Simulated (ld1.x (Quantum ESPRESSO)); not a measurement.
# What the settings do to the TM potential of Th

Base potential:

ld1.x (Quantum ESPRESSO) 7.5 input, shortened:

```
&input
   title='Th', zed=90., rel=1, dft='PBE', iswitch=3,
   config='[Rn] 5f0 6d2 7s1 7p1'
 /
 &inputp
   pseudotype=2, tm=.true., lloc=-1, rcloc=2.55,
   nlcc=.false.
 /
4
6S  1  0   2.00   0.00  2.40  2.40  0.0
6P  2  1   6.00   0.00  2.45  2.45  0.0
6D  3  2   2.00   0.00  3.00  3.00  0.0
5F  4  3   0.00   0.00  1.75  1.75  0.0
 &test
   configts(1)='5f0 6s2 6p6 6d2 7s1 7p1'
 /
```

Occupied shells without a wave of their own: 7p, 7s. They enter only through the test configuration that unscreens the potential.

Cutoffs, loose and tight: the cutoffs (Ry, on a coarse ladder) from which the occupation-weighted sum of valence levels, in a spherical-Bessel basis at the reference potential, stays within 10 and 1 mRy of its value at 400 Ry. They do not see the model core or the augmentation charge, which bear on the density cutoff. Test errors are all-electron minus pseudo excitation energies from the reference, over the configurations 5f0 6s2 6p6 6d2 7s2 7p0; 5f0 6s2 6p6 6d2 7s1 7p0; 5f0 6s2 6p6 6d2 7s0 7p0; 5f0 6s2 6p6 6d1 7s2 7p0; 5f0 6s2 6p6 6d1 7s0 7p0; 5f0 6s2 6p5 6d2 7s2 7p0; 5f0 6s2 6p6 6d2 7s0 7p2. A dash means not determined; rows that change the core or the reference have their own tests.

For the base: The cutoffs count occupied waves only; the empty 5f level needs 80 Ry at the loose tolerance.

```csv
change,outcome,"cutoff, loose","cutoff, tight",bound ghosts,largest test error (meV)
base,generated,30 Ry,40 Ry,none,-56
wave 6p (bound): rc 2.45 bohr becomes 6p (bound): rc 1.62 bohr,generated,50 Ry,110 Ry,none,-12
wave 6p (bound): rc 2.45 bohr becomes 6p (bound): rc 1.76 bohr,generated,40 Ry,55 Ry,none,+12
wave 6p (bound): rc 2.45 bohr becomes 6p (bound): rc 2.10 bohr,generated,35 Ry,50 Ry,none,-12
wave 6p (bound): rc 2.45 bohr becomes 6p (bound): rc 2.30 bohr,generated,30 Ry,45 Ry,none,-23
wave 6p (bound): rc 2.45 bohr becomes 6p (bound): rc 2.50 bohr,generated,30 Ry,35 Ry,none,-72
wave 6p (bound): rc 2.45 bohr becomes 6p (bound): rc 2.70 bohr,generated,25 Ry,35 Ry,none,-128
wave 6p (bound): rc 2.45 bohr becomes 6p (bound): rc 2.92 bohr,generated,25 Ry,35 Ry,none,-198
wave 6p (bound): rc 2.45 bohr becomes 6p (bound): rc 3.16 bohr,generated,25 Ry,35 Ry,none,-273
wave 6p (bound): rc 2.45 bohr becomes 6p (bound): rc 3.42 bohr,generated,25 Ry,35 Ry,none,-338
wave 6p (bound): rc 2.45 bohr becomes 6p (bound): rc 3.72 bohr,generated,25 Ry,35 Ry,none,-375
```

Reading the sweep of the p radius (base included, trends over the rows without a ghost): The loose cutoff falls from 50 Ry at 1.62 to 25 Ry at 3.72 bohr. A larger radius leaves more room for a smooth pseudo-wave, so fewer plane waves are needed; a smaller one forces it to follow the all-electron wave where it bends sharply. The median size of the test errors (rows with all tests solved) rises from 1.5 meV at 1.62 to 198.6 meV at 3.72 bohr, with one reversal. More of the atom is replaced by a form fitted at one configuration, so other configurations suffer as the radius grows.

Cost: 11 timed runs behind this took 1.9 to 2 s of wall time each (median 2 s), on one thread (processor not recorded).
